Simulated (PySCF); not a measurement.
The dipole of 2,3,3,3-tetrafluoropropene, `C=C(F)C(F)(F)F` from its density and from atomic charges.

Coordinates (PBE0-D3(BJ)/def2-SVP, Å) and charges (e) from the PBE0/pcSseg-1 density (PySCF):

```tsv
atom	x	y	z	Mulliken	IAO	Hirshfeld	ESP-fitted
C1	1.165	0.056	-0.839	-0.1866	-0.3427	-0.1082	-0.5248
C2	0.278	0.474	0.051	+0.0741	+0.2427	+0.0551	+0.1920
F3	0.344	1.656	0.649	-0.2497	-0.2459	-0.0669	-0.1322
C4	-0.924	-0.306	0.518	+0.8202	+0.7951	+0.2496	+0.4936
F5	-2.048	0.356	0.247	-0.2581	-0.2702	-0.0915	-0.1662
F6	-0.879	-0.499	1.835	-0.2574	-0.2696	-0.0908	-0.1665
F7	-0.985	-1.494	-0.078	-0.2573	-0.2731	-0.0737	-0.1656
H8	2.006	0.693	-1.119	+0.1547	+0.1800	+0.0669	+0.2469
H9	1.055	-0.927	-1.295	+0.1602	+0.1839	+0.0595	+0.2229
```

Task: Form Σ q r in debye for every column and set it beside the full dipole.

Result: The full density gives (1.52, -0.36, -1.32) D, 2.04 D in size; dipole vectors point from the negative to the positive end.

| scheme | μx | μy | μz | size (D) | share of the full size (%) | angle to the full dipole (°) |
| --- | --- | --- | --- | --- | --- | --- |
| Mulliken | 2.15 | -1.25 | -2.27 | 3.37 | 165 | 13 |
| IAO | 2.22 | -0.74 | -2.05 | 3.12 | 152 | 4 |
| Hirshfeld | 0.83 | -0.26 | -0.75 | 1.14 | 56 | 3 |
| ESP-fitted | 1.54 | -0.35 | -1.34 | 2.07 | 101 | 0 |

Task: Which set comes closest?

Result: Length of the difference vector: ESP-fitted 0.03 D, Hirshfeld 0.90 D, IAO 1.09 D, Mulliken 1.45 D. Closest: ESP-fitted. ESP charges are fitted to the potential around the molecule, whose slowest-falling term is the dipole's. 

Task: What is left for the Hirshfeld atoms' own dipoles?

Result: The Hirshfeld atoms' densities add up to the full density, so μ = Σ q r + Σ (atomic dipoles). The atomic dipoles sum to (1.52, -0.36, -1.32) − (0.83, -0.26, -0.75) = (0.69, -0.10, -0.57) D, 0.90 D in size.

Task: With the origin at the mean of the coordinates, (0.001, 0.001, -0.003) Å, which are the largest single terms, by size, of the IAO dipole along the direction of the full one?

Result: C4 -3.71, C1 -2.30, F6 +2.27, F5 +2.27, H8 +1.81 D; all 9 atoms together +3.11 D. The single terms depend on the origin, their sum doesn't.

Task: Give the size of the full dipole in other units.

Result: 2.04 D = 0.804 au = 0.426 e·Å = 6.82 × 10⁻³⁰ C·m.

Isolated species at its PBE0-D3(BJ)/def2-SVP geometry, gas phase.

Shape of the structure used: `[CH2:1]=[C:2]([F:3])[C:4]([F:5])([F:6])[F:7]`: C1–C2–C4–F5 -120°.

The PBE0/pcSseg-1 NMR shielding run behind this (9 atoms in its input) took 10 s of wall time on one thread (processor not recorded).
